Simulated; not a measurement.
Db3+, configuration [Rn] 5f14 6d2. All-electron calculation, Dirac Kohn-Sham, PBE, spin-unpolarised, spherical densities, finite nucleus; open shells fill j = l - 1/2 first; Fermi nuclear charge, rms radius 5.96 fm (estimated from 0.836 A^(1/3) + 0.57 fm). Program: a radial shooting solver on a logarithmic mesh with Libxc functionals.

Radial electron density D(r) = 4 pi r^2 rho(r):

r (bohr)  D(r) (e/bohr)
0.000753          35.47
0.00102           50.11
0.001383          69.16
0.001874          92.65
0.00254           119.5
0.003443          146.5
0.004666          168.4
0.006374          178.7
0.008639          173.3
0.01171           158.8
0.01587           153.2
0.0215            172.5
0.02914           203.3
0.0395            204.9
0.05353           176.7
0.07255           183.0
0.09832           210.3
0.1333            169.6
0.1806            142.3
0.2448            159.7
0.3317            102.2
0.4496            61.07
0.6093            58.96
0.8323            38.53
1.128             21.16
1.529             9.844
2.072             3.144
2.808            0.6891
3.806           0.09967
5.158          0.006398
6.99          0.0001072

D(r) has 5 maxima, at r = 0.00663, 0.0342, 0.0983, 0.235, 0.536 bohr, and minima at 0.0149, 0.0604, 0.171, 0.475 bohr, inside which lie 2.17, 10.68, 30.41, 63.75 electrons.

Run time: the run behind this took 0.2 s on one thread (processor not recorded).
